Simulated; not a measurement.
Problem. Method: scalar-relativistic Kohn-Sham, LDA (Slater exchange, Perdew-Wang correlation), spin-polarised, spherical densities, finite nucleus; open shells are filled with parallel spins first (spin-orbit coupling, left out, can overturn this in heavy ions); Fermi nuclear charge, rms radius of each element as measured or else 0.836 A^(1/3) + 0.57 fm; computed with a radial shooting solver on a logarithmic mesh with Libxc functionals. Each species is in its NIST ground configuration. Rank Pb+, Pa+, U+, Tl+, Ac+, Fr+, Th+, Po+, Bi+, At+, Rn+, Ra+ by radius at which the density is 0.001 e/bohr^3 (bohr), largest first.

Solution. Ac+ 5.13, Th+ 5.09, Pa+ 5.02, U+ 4.96, Ra+ 4.77, Po+ 4.33, Bi+ 4.32, At+ 4.31, Rn+ 4.27, Pb+ 4.21, Fr+ 4.20, Tl+ 3.94.

Time and hardware: 24 timed runs behind this took 0.27 to 0.41 s of wall time each (median 0.35 s), on one thread (processor not recorded).
